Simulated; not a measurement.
Consider the formal exchange of groups at a B–O bond: `OB(Cl)CF` + CH₄ → `CB(Cl)CF` + H₂O.

Program: an electronic-structure code. Geometries: PBE0-D4/def2-TZVP. ΔE: electronic, gas phase. CCSD(T)/CBS adds triple-zeta CCSD(T) − MP2 to the extrapolated MP2 energy (def2 sets, frozen cores). This one scheme is used for every species. Each species was taken in one conformer, which may not be the lowest.

```tsv
level	ΔE (eV)
CCSD(T)/def2-TZVPP	1.22
MP2/CBS(def2)	1.16
```

Question: What does CCSD(T)/CBS give? (Best estimate.)

Answer: Computed: +1.17 eV. The listed levels differ from it by 0.05, -0.01 eV.

Largest T1 diagnostic among the species: 0.012.

In def2-TZVPP, CCSD(T) changes the Hartree–Fock value by −0.09 eV (the triples alone add −0.00 eV) and MP2 changes it by −0.10 eV. Leaving LDA and LC-ωPBE aside and taking each functional with its dispersion term where it has one, the values, not all of them listed here, spread over 0.10 eV, from revPBE-D4 to CAM-B3LYP-D4. At CCSD(T), def2-SVP lies +0.29 eV from the extrapolated value and def2-TZVPP +0.05 eV.

CCSD(T)/CBS has its own doubt, a few kJ/mol and more with outer-core shells, so smaller differences from it don't rank the levels.

Wall times of runs on species here (3 to 10 atoms): revPBE-D4/def2-TZVPP single point (4 runs), 0.2 to 2 s each; PBE0-D4/def2-TZVP vibrational analysis (4 runs), 0.8 s to 2 min each. They ran on 2 to 4 threads of Arm Neoverse V2 or Intel Xeon Platinum 8488C (where recorded). Some hosts were shared, so the times are rough. The program was a development build.
